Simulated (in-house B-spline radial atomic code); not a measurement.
Checks on a self-consistent run for Fr⁴⁺, [Xe] 4f14 5d10 6s2 6p2 7s1. Computed with a B-spline radial code for spherical atoms: Dirac-Hartree-Fock, average of configuration, Fermi nucleus of rms radius 5.6951 fm.

```
orbital        q       ε (Eh)     <1/r>         <r²>  small-component weight
  1s1/2        2  -3744.12915   111.259  0.000305664                 0.11186
  2s1/2        2   -692.14353   27.8222   0.00454203                0.026103
  2p1/2        2   -665.13555   27.7313   0.00317339                0.026179
  2p3/2        4   -558.08529   21.3535   0.00434265                0.022617
  3s1/2        2   -174.84911   10.1852    0.0293168               0.0088968
  3p1/2        2   -162.65592   10.0808    0.0265525                0.008832
  3p3/2        4   -138.08671   8.41036    0.0327286               0.0078047
  3d3/2        4   -118.57322   8.29253    0.0248279               0.0076602
  3d5/2        6   -113.49648   7.93631    0.0264893                0.007391
  4s1/2        2    -45.13625    4.3342     0.138124                0.003123
  4p1/2        2    -39.70401    4.2222     0.139155               0.0030236
  4p3/2        4    -33.40732    3.6684     0.167082               0.0026587
  4d3/2        4    -24.63440   3.47583     0.169869               0.0024452
  4d5/2        6    -23.45243   3.35183     0.179245               0.0023464
  5s1/2        2    -10.84504   1.84412     0.637848              0.00089436
  5p1/2        2     -8.75969   1.72956     0.710459              0.00080789
  5p3/2        4     -7.41061   1.53324     0.854332              0.00069184
  4f5/2        6    -11.92740   3.04519     0.182462               0.0019828
  4f7/2        8    -11.64055    2.9985     0.187507               0.0019424
  5d3/2        4     -4.27953   1.30783      1.14329              0.00052456
  5d5/2        6     -4.08645   1.26149      1.21416                0.000495
  6s1/2        2     -2.75134  0.780287      3.14641              0.00021475
  6p1/2  0.66667     -2.20371  0.696541      3.87859              0.00017536
  6p3/2   1.3333     -1.97129  0.626437       4.6368              0.00014757
  7s1/2        1     -1.11840  0.366724      13.3547              5.9576e-05
```

Electron-electron repulsion V_ee = 8657.3063 hartree.

(1) What total energy follows from the eigenvalues?

(2) Does the Dirac virial theorem hold?

(3) What diamagnetic shielding (Lamb formula) and susceptibility (Langevin formula) do the radii give?

Answers

(1) The eigenvalues count the repulsion twice, so E = Σqε - V_ee = -15646.244 - 8657.306 = -24303.551 hartree; the run printed -24303.551.

(2) For a point nucleus E = -2c²Σq·w, with w the small-component weight. Here Σq·w = 0.64668 and c = 137.0360, so the ratio E/(-2c²Σq·w) is 1.000648; the finite nucleus accounts for the departure from 1.

(3) σ = (α²/3)Σq<1/r> = 711.368/(3·137.036²) = 12627 ppm, and χ = -0.79199×10⁻⁶·Σq<r²> = -41.58×10⁻⁶ cm³/mol with Σq<r²> = 52.495 bohr². Both are non-relativistic formulas without the paramagnetism of open shells; for so heavy an element the full relativistic shielding is larger by tens of per cent and can be twice as large.

Cost: the calculation behind this took 1.7 s (wall time) on one thread (processor not recorded).
